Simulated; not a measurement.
Question: Species: the dubnium ion Db3+. Configuration: [Hg] 5f14 6p5.5 6d2 7s0.5 (fractional occupations, a model configuration). Calculated with a radial shooting solver on a logarithmic mesh with Libxc functionals: scalar-relativistic Kohn-Sham, BLYP, spin-polarised, spherical densities, finite nucleus; open shells are filled with parallel spins first (spin-orbit coupling, left out, can overturn this in heavy ions); Fermi nuclear charge, rms radius 5.96 fm (estimated from 0.836 A^(1/3) + 0.57 fm). Some entries of the table are withheld. Estimate them.

orbital  occ.  eigenvalue (hartree)  <r> (bohr)
1s up       1             -5941.282     0.01105
1s down     1             -5941.281     0.01105
2s up       1             -1173.466     0.04635
2s down     1             -1173.463     0.04635
2p up       3             -920.0326     0.04520
2p down     3             -920.0300     0.04520
3s up       1             -309.2264      0.1202
3s down     1             -309.2252      0.1202
3p up       3             -240.8629      0.1279
3p down     3             -240.8617      0.1279
3d up       5             -193.4330      0.1173
3d down     5             -193.4312      0.1173
4s up       1             -85.56530      0.2572
4s down     1             -85.56271      0.2572
4p up       3             -63.37193      0.2835
4p down     3             -63.36941      0.2835
4d up       5             -45.29714      0.2927
4d down     5             -45.29427      0.2927
4f up       7             -27.62022      0.2806
4f down     7             -27.61755      0.2806
5s up       1             -21.33011      0.5153
5s down     1             -21.32431      0.5154
5p up       3             -14.09579      0.5894
5p down     3             -14.09072      0.5893
5d up       5              -7.74501      0.6747
5d down     5              -7.73909      0.6743
6s up       1              -4.16937       1.108
6s down     1              -4.13835       1.104
6p up       3              -2.43190         (1)
6p down   2.5              -2.38140         (2)
5f up       7              -1.94820      0.8951
5f down     7              -1.93141      0.8891
7s up     0.5              -1.10374         (3)
6d up       2              -1.07889       2.023
7s down     0              -1.05439         (4)
6d down     0              -1.01812       2.044

Answer: 
(1) 6p up <r> (bohr): 1.393
(2) 6p down <r> (bohr): 1.386
(3) 7s up <r> (bohr): 2.588
(4) 7s down <r> (bohr): 2.629

Timing: the run behind this took 0.4 s of wall time on one thread (processor not recorded).
